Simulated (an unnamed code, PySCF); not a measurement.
Lewis adduct: BFH2 (SMILES BF) (first 4 atoms) with NH3 (SMILES N); geometry from B3LYP-D3(BJ)/def2-TZVP, rigid monomers moved along the line of their centres of mass till B1···N5 is 1.52 Å.
(charge 0, multiplicity 1):
```
atom    x (Å)    y (Å)   z (Å)
----  -------  -------  ------
B     -0.1265  -0.3731  1.4373
F      0.9369   0.3792  0.9221
H     -1.2210   0.0935  1.2095
H     -0.0257  -1.5662  1.2531
N      0.0908  -0.1772  2.9308
H      0.0406   0.8063  3.1849
H      0.9980  -0.5328  3.2217
H     -0.6335  -0.6812  3.4344
```

Counterpoise-corrected where a basis set is named; no monomer relaxation.

Cores are frozen in the correlated methods. CBS: X⁻³ extrapolation of the correlation energy, Hartree–Fock from the larger set.

Programs: unnamed code (Gaussian basis) for Hartree–Fock, density functionals and correlated methods; PySCF for the dispersion terms. Values without a source in brackets are computed.

PBE/def2-TZVPPD gives -137.4 kJ/mol for the interaction energy.

Problem. Where do these levels fall relative to PBE: PBE-D3(BJ)/def2-TZVPPD, r2SCAN/def2-TZVPPD, B3LYP/def2-TZVPPD, wB97M-V/def2-TZVPPD, MP2/CBS(aug-cc-pVDZ, aug-cc-pVTZ), MP2/CBS(aug-cc-pVDZ, aug-cc-pVTZ) + ΔCCSD(T)/aug-cc-pVDZ.

Solution. PBE-D3(BJ)/def2-TZVPPD -5.2; r2SCAN/def2-TZVPPD -11.8; B3LYP/def2-TZVPPD 10.5; wB97M-V/def2-TZVPPD -4.3; MP2/CBS(aug-cc-pVDZ, aug-cc-pVTZ) -5.6; MP2/CBS(aug-cc-pVDZ, aug-cc-pVTZ) + ΔCCSD(T)/aug-cc-pVDZ 0.1 kJ/mol. 2 of 6 lie above PBE; the widest gap is to r2SCAN/def2-TZVPPD.

The unnamed code is a quantum-chemistry and plane-wave program.
